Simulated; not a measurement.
Species: the francium ion Fr24+. Configuration: [Kr] 4d10 4f14 5s2 5p1. All-electron calculation, non-relativistic Kohn-Sham, TPSS, spin-polarised, spherical densities, point nucleus; open shells are filled with parallel spins first (spin-orbit coupling, left out, can overturn this in heavy ions); meta-GGA in the generalised Kohn-Sham scheme; relativity is left out, which matters for an element this heavy. Program: a radial shooting solver on a logarithmic mesh with Libxc functionals.

X-ray form factor f0, the Fourier transform of the density (f0(0) = 63):

sin(theta)/lambda (1/angstrom),f0 (electrons)
0.05,62.854
0.1,62.419
0.15,61.707
0.2,60.736
0.25,59.530
0.3,58.117
0.4,54.798
0.5,51.039
0.6,47.084
0.8,39.335
1,32.520
1.25,25.779
1.5,20.952
2,15.508

Cost: the run behind this needed 0.2 s of wall time on one thread (processor not recorded).
